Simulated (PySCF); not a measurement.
## A survey of 19F NMR shifts

Calculated, not measured (PySCF 2.14.0 with density-fitted response routines): geometry from GFN2-xTB, shieldings: GIAO PBE0/pcSseg-1. In vacuum, non-relativistic Hamiltonian, one averaged value for each set of equivalent atoms, one conformer.

Shieldings were converted by a linear fit to measured shifts: 19F: δ = 146.13 − 0.903σ +14.6 on sp3 carbon (rms 6.0 ppm, 223 shifts, 7.0 ppm with the 5 outliers that the fit left out vs CFCl3, solution or neat liquid). A few per cent of atoms miss by over 2 rms, more outside the fitted compound classes.

**Question.** Give the 19F shifts of `FC(F)=C(F)[C@@]1(F)[C@@H]2C[C@@H]21`, `FC1=C(F)OC1`, `C=CC1=COC=C(F)O1`.

**Answer.** 
| compound | environment | δ (ppm) |
| --- | --- | --- |
| [F:1][C:2]([F:3])=[C:4]([F:5])[C@@:6]1([F:7])[C@@H:8]2[CH2:9][C@H:10]12 | F1: vinylic fluorine | -98.9 |
| [F:1][C:2]([F:3])=[C:4]([F:5])[C@@:6]1([F:7])[C@@H:8]2[CH2:9][C@H:10]12 | F3: vinylic fluorine | -115.0 |
| [F:1][C:2]([F:3])=[C:4]([F:5])[C@@:6]1([F:7])[C@@H:8]2[CH2:9][C@H:10]12 | F5: vinylic fluorine | -193.0 |
| [F:1][C:2]([F:3])=[C:4]([F:5])[C@@:6]1([F:7])[C@@H:8]2[CH2:9][C@H:10]12 | F7: fluorine on an sp3 carbon | -214.8 |
| [F:1][C:2]1=[C:3]([F:4])[O:5][CH2:6]1 | F4: vinylic fluorine | -91.9 |
| [F:1][C:2]1=[C:3]([F:4])[O:5][CH2:6]1 | F1: vinylic fluorine | -163.6 |
| C=CC1=COC=C(F)O1 | vinylic fluorine | -127.0 |

**Question.** Match the shifts -123.2, -174.0, -197.3, -236.9 ppm to `O=C1C=C(CF)C(=O)C1`, `O=[S@@]1C=CCC[C@H]1F`, `C=CC1=C(F)OC=CO1`, `CCC(=O)[C@@H]1S[C@H]1F`.

**Answer.** -123.2: C=CC1=C(F)OC=CO1 (vinylic fluorine); -174.0: CCC(=O)[C@@H]1S[C@H]1F (fluorine on an sp3 carbon); -197.3: O=[S@@]1C=CCC[C@H]1F (fluorine on an sp3 carbon); -236.9: O=C1C=C(CF)C(=O)C1 (fluorine on an sp3 carbon).

Cost: 7 timed runs behind this (PBE0/pcSseg-1 NMR shielding; inputs of 8 to 15 atoms) needed 7.7 to 52 s of wall time each (median 25 s), on one thread of various Arm Neoverse and Intel Xeon processors (where recorded). Some hosts were shared with other jobs, which can slow a run.
